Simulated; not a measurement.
Intended: HO₂, doublet, geometry from GFN2-xTB, HF/def2-SVP.

Here is a job for the program.
Input:
```yaml
crystal:
  atoms:
    - {symbol: O, position_ang: [0.06734955, 0.70545160, -0.04079075]}
    - {symbol: O, position_ang: [0.02832837, -0.59600105, -0.02035813]}
    - {symbol: H, position_ang: [-0.76542330, -0.87560443, 0.48919096]}
basis:
  gaussian:
    orbitals: def2-SVP
hamiltonian:
  xc: hf
magnetization: {spin_polarized: true, initial_magnetization: 1}
```

It wrote (shortened):

```
Error: YAML parse error: error: line 2 column 3: crystal: missing field `lattice` (a structure is typed as `lattice` and `atoms`, a molecule's as `atoms` in Å alone, or read from a run's directory, `checkpoint`)
 --> <input>:2:3
  |
1 | crystal:
2 |   atoms:
  |   ^ crystal: missing field `lattice` (a structure is typed as `lattice` and `atoms`, a molecule's as `atoms` in Å alone, or read from a run's directory, `checkpoint`)
3 |     - {symbol: O, position_ang: [0.06734955, 0.70545160, -0.0407907…
4 |     - {symbol: O, position_ang: [0.02832837, -0.59600105, -0.020358…
  |
```

**Question.** Find the mistake and give the fix.

**Answer.** periodic was left out. The program stops before any SCF cycle: `Error: YAML parse error: error: line 2 column 3: crystal: missing field 'lattice' (a structure is typed as 'lattice' and 'atoms', a molecule's as 'atoms' in Å alone, or read from a run's directory, 'checkpoint')`. Mend: periodic: [false, false, false].
```diff
 crystal:
+  periodic: [false, false, false]
   atoms:
```
The mended run converges to -150.05102 Eh.
